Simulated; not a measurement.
`[CH3][Ge]([F])([F])[F]` + acetic acid → `CC(=O)[O][Ge]([F])([F])[F]` + CH₄ at 700 K and 1 bar (ligand exchange at a Ge–C bond).

Calculated with an electronic-structure code (gas phase, PBE0-D4/def2-TZVP geometries, no zero-point term in ΔE). CCSD(T)/CBS is the MP2 limit (def2-TZVPP, def2-QZVPP) plus CCSD(T) − MP2 in def2-TZVPP, frozen cores. This one scheme is used for every species. For Ge outer-core shells are correlated without core-valence functions, which leaves a few kJ/mol of doubt a bond. Scalar relativity is left out up to krypton. One conformer a species, not always the lowest. Close contacts that the SMILES don't draw, and that count in the energies: Ge···O 2.15 Å in `CC(=O)[O][Ge]([F])([F])[F]`.

```csv
species,CCSD(T)/CBS energy (Eh),H − E (kJ/mol),S (J/(mol·K))
`[CH3][Ge]([F])([F])[F]`,-2415.48494,185.1,439.2
`CC(=O)O`,-228.87529,215.3,365.4
`CC(=O)[O][Ge]([F])([F])[F]`,-2603.90387,252.4,549.2
CH₄,-40.46206,145.9,224.0
```

H − E and S are ideal-gas, rigid-rotor, harmonic terms from PBE0-D4/def2-TZVP, for one conformer and one mirror image of each species. 1 Eh = 2625.50 kJ/mol, R = 8.31446 J/(mol·K).

**Question.** By hand: ΔE, ΔH, ΔS and ΔG.

**Answer.** ΔE = (-2603.90387) + (-40.46206) − (-2415.48494) − (-228.87529) = -0.00570 Eh = -15.0 kJ/mol. Δ(H − E) = 252.4 + 145.9 − 185.1 − 215.3 = -2.1, so ΔH = -17.1 kJ/mol. ΔS = 549.2 + 224.0 − 439.2 − 365.4 = -31.4 J/(mol·K). ΔG = -17.1 − 700 × (-31.4)/1000 = 4.9 kJ/mol.

**Question.** By hand: the equilibrium constant, and the temperature at which ΔG would vanish if ΔH and ΔS stayed fixed.

**Answer.** log₁₀ K = −ΔG/(RT ln 10) = -0.4. ΔG = 0 at ΔH/ΔS = 545 K.

TΔS isn't small against ΔH here. The sign of ΔG lies within the doubt. A doubt of 5 kJ/mol in ΔE shifts log₁₀ K by 0.4 here. Other conformers and mirror images would add mixing entropy, several J/(mol·K) or more a flexible species. These are equilibria of isolated gas molecules and say nothing of rates. Largest T1 diagnostic: 0.015 (customary marks: 0.02 for closed shells, 0.045 for open ones).

Wall-clock times of runs on species here (5 to 11 atoms): PBE0-D4/def2-TZVPP single point (4 runs), 0.25 to 7 s each on 2 to 4 threads, plus one NVIDIA H100 GPU for one of the runs; PBE0-D4/def2-TZVP vibrational analysis (4 runs), 1.7 s to 2.4 min each on 2 to 4 threads, plus one NVIDIA H100 GPU for one of the runs. They ran on AMD EPYC 7R13 or AMD EPYC 9R45 (where recorded). Some hosts and some GPUs were shared, so the times are rough. The program was a development build.
